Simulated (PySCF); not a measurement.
# Electron correlation in Rf⁹³⁺ (rutherfordium, charge +93)

[Ne] 3s1, 2S determinant. All numbers are calculated (PySCF 2.14, no relativity, point nucleus, in an even-tempered Gaussian basis (16 s from 39 bohr⁻², ratio 2.5; 10 p from 51 bohr⁻², ratio 2.5; 4 d from 180 bohr⁻², ratio 2.7; 4 f from 270 bohr⁻², ratio 2.7)). Frozen: 1s2; 9 electrons correlated; the 17 highest virtual orbitals of each spin left out.

```json
{"level": "CCSD", "correlation energy (mhartree)": "-322.36"}
{"level": "(T)", "correlation energy (mhartree)": "-0.02"}
{"level": "CCSD(T)", "correlation energy (mhartree)": "-322.38"}
```

Diagnostics: T1 = 1.7e-05, D1 = 0.0001, largest double amplitude 0.001.

Problem. Is a single reference adequate?

Solution. Yes, within this model without spin-orbit coupling: T1 lies below 0.03 and no double amplitude reaches 0.07.

At this charge a non-relativistic calculation is a model, useful for the Z dependence of the correlation energy.
